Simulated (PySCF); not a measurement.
Give a PBE0-D3(BJ)/def2-SVP geometry of trans-Pd(CN)2(CNMe)2, `C[N+]#[C-]->[Pd]([C]#N)([C]#N)<-[C-]#[N+]C`. (Singlet state.)

```
atom  x, y, z in Å
Pd1   -0.010    0.000    0.006
C2     1.987   -0.006   -0.023
N3     3.151   -0.012   -0.040
C4    -0.001    1.956    0.004
N5     0.008    3.114    0.001
C6     0.020    4.521   -0.006
H7    -0.091    4.894    1.022
H8    -0.813    4.894   -0.617
H9     0.972    4.880   -0.422
C10   -2.006    0.007    0.034
N11   -3.170    0.011    0.050
C12   -0.014   -1.955    0.007
N13   -0.014   -3.114    0.008
C14   -0.012   -4.521    0.010
H15   -0.082   -4.890   -1.023
H16   -0.873   -4.890    0.585
H17    0.919   -4.888    0.464
```

Any rigid rotation of these coordinates is as good. Atoms count from 1 in this order. The 11 heavy atoms lie in one plane (0.002 Å rms). Pd1 (palladium bonded to 4 C) is square planar (angles from 89.9° to 180.0°). The C–N distances run from 1.159 Å (C12–N13) to 1.407 Å (N13–C14), a spread of 0.248 Å. The 4 C–Pd bonds span 1.955 Å (Pd1–C4) to 1.997 Å (Pd1–C2), a spread of 0.042 Å.

Bonds between heavy atoms (Å): Pd1–C2 1.997, Pd1–C4 1.955, Pd1–C10 1.997, Pd1–C12 1.956, C2–N3 1.164, C4–N5 1.159, N5–C6 1.406, C10–N11 1.164, C12–N13 1.159, N13–C14 1.407.

Computed with PySCF 2.14.0, PBE0-D3(BJ)/def2-SVP geometry optimisation, gas phase, def2 core potentials past Kr.

Stationary, but not proved a minimum.

Cost: the PBE0-D3(BJ)/def2-SVP geometry optimisation behind this (17 atoms in its input) took 2.3 min of wall time on one thread of AMD EPYC 9R45, with a peak memory of 0.95 GiB. The host was shared with other jobs.
